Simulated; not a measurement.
Consider the formal hydrolysis of the Si–Sn bond: `C=C[SiH2][SnH3]` + H₂O → `C=C[SiH2]O` + `[SnH4]`.

Computed with an electronic-structure code on PBE0-D4/def2-TZVP structures; ΔE is electronic, products minus reactants. CCSD(T)/CBS is the MP2 limit (def2-TZVPP, def2-QZVPP) plus CCSD(T) − MP2 in def2-TZVPP, frozen cores. This one scheme is used for every species. Functionals use def2-TZVPP. B3LYP here is the variant with VWN-RPA as its local correlation; programs differ in this. def2 core potentials past Kr. For Sn outer-core shells are correlated without core-valence functions, which leaves a few kJ/mol of doubt a bond. Each species was taken in one conformer, which may not be the lowest.

Problem. Is it downhill or uphill in electronic energy at CCSD(T)/CBS, and by how much? (Estimate.)

Solution. The program gave: Downhill: ΔE = -55.9 kJ/mol.

Problem. What do these levels give: ωB97M-V, PBE0, B3LYP, MP2/def2-TZVPP, CCSD/def2-TZVPP, HF/def2-QZVPP? (An estimate is asked.)

Solution. Computed: ωB97M-V -68.7, PBE0 -54.6, B3LYP -69.3, MP2/def2-TZVPP -63.6, CCSD/def2-TZVPP -68.1, HF/def2-QZVPP -90.3 kJ/mol.

Largest T1 diagnostic among the species: 0.013.

In def2-TZVPP, CCSD(T) changes the Hartree–Fock value by +24.9 kJ/mol (the triples alone add +3.2 kJ/mol) and MP2 changes it by +26.3 kJ/mol. The D4 term adds +5.8 kJ/mol with B3LYP and +3.5 kJ/mol with PBE0; it sums over pairs of atoms, weighted by their polarisabilities, and B3LYP, whose exchange is more repulsive, gets the larger term. From PBE to PBE0 (25 % exact exchange), in def2-TZVPP and without D4, ΔE moves by −4.9 kJ/mol.

Wall-clock times of runs on species here (3 to 12 atoms): PBE0-D4/def2-TZVPP single point (4 runs), 0.2 to 5.5 s each; CCSD(T)/def2-TZVPP single point (4 runs), 0.3 s to 2.8 min each. They ran on 2 to 4 threads of AMD EPYC 7R13 or Intel Xeon 6975P-C (where recorded). Some hosts were shared, and the program was a development build.
